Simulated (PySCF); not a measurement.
Point-charge models of `[H]/N=C/C(C)=N/CC` against its computed dipole.

Coordinates (GFN2-xTB, Å) and charges (e) from the PBE0/pcSseg-1 density (PySCF):

```
atom       x       y       z  Mulliken      IAO  Hirshfeld  ESP-fitted
  C1  -2.724   0.473   0.359   -0.2344  -0.4169    -0.1249     -0.5116
  C2  -1.465  -0.322   0.034   -0.1194  -0.1470    -0.0239     +0.6652
  N3  -0.319   0.530   0.145   -0.4212  -0.2833    -0.1391     -0.8104
  C4   0.855   0.093  -0.053   -0.0596  +0.1565    +0.0822     +0.6728
  C5   1.234  -1.311  -0.411   -0.1911  -0.4715    -0.1260     -0.5314
  C6   1.931   1.083   0.085   +0.1237  +0.0340    +0.0436     +0.1744
  N7   3.134   0.753  -0.092   -0.3474  -0.4354    -0.2068     -0.6865
  H8  -3.606  -0.151   0.239   +0.1042  +0.1362    +0.0397     +0.0849
  H9  -2.803   1.330  -0.304   +0.1141  +0.1466    +0.0390     +0.1390
 H10  -2.681   0.833   1.383   +0.1135  +0.1454    +0.0390     +0.1382
 H11  -1.375  -1.179   0.716   +0.1162  +0.1294    +0.0405     -0.0724
 H12  -1.531  -0.731  -0.984   +0.1179  +0.1313    +0.0412     -0.0714
 H13   0.744  -1.602  -1.340   +0.1333  +0.1559    +0.0489     +0.1332
 H14   0.902  -1.995   0.369   +0.1340  +0.1563    +0.0490     +0.1362
 H15   2.311  -1.378  -0.525   +0.1502  +0.1761    +0.0378     +0.1322
 H16   1.573   2.085   0.344   +0.0914  +0.1291    +0.0431     +0.0372
 H17   3.814   1.501   0.022   +0.1748  +0.2571    +0.1167     +0.3704
```

Compute μ = Σ q r for each scheme (1 e·Å = 4.803 D) and compare with the dipole of the full density.

The full density gives (-0.36, -0.29, -0.05) D, 0.46 D in size; dipole vectors point from the negative to the positive end.

```tsv
scheme	μx	μy	μz	size (D)	share of the full size (%)	angle to the full dipole (°)
Mulliken	-0.73	-1.95	-0.40	2.12	456	31
IAO	-0.62	-0.29	-0.04	0.69	147	14
Hirshfeld	-0.12	-0.11	-0.03	0.16	35	6
ESP-fitted	-0.37	-0.30	-0.03	0.48	102	3
```

Which set comes closest?

Length of the difference vector: ESP-fitted 0.03 D, IAO 0.26 D, Hirshfeld 0.30 D, Mulliken 1.74 D. Closest: ESP-fitted. The schemes that divide the density aren't constrained to reproduce the dipole.

What is left for the Hirshfeld atoms' own dipoles?

The shares of the density sum to the whole, so what Σ q r misses lies in dipoles about the nuclei. The atomic dipoles sum to (-0.36, -0.29, -0.05) − (-0.12, -0.11, -0.03) = (-0.24, -0.18, -0.02) D, 0.30 D in size.

With the origin at the mean of the coordinates, (0.000, 0.001, -0.001) Å, which are the largest single terms, by size, of the IAO dipole along the direction of the full one?

N7 +6.03, H17 -4.80, C1 -3.55, H8 +1.87, H16 -1.58 D; all 17 atoms together +0.66 D. The single terms depend on the origin, their sum doesn't.

Give the size of the full dipole in other units.

0.46 D = 0.183 au = 0.097 e·Å = 1.55 × 10⁻³⁰ C·m.

Isolated species at its GFN2-xTB geometry (one conformer only).

The run behind these numbers computed NMR shieldings as well. The run took 43 s wall (with the writing of density and orbital grids) on Intel Xeon at 2.70 GHz, one thread, shared host with 64 logical CPUs at a one-minute load of 59, and the process peaked at 0.74 GiB of memory.

Conformer computed: `[H]/[N:7]=[CH:6]/[C:4](=[N:3]/[CH2:2][CH3:1])[CH3:5]`: C1–C2–N3–C4 179°, N3–C4–C6–N7 180°.
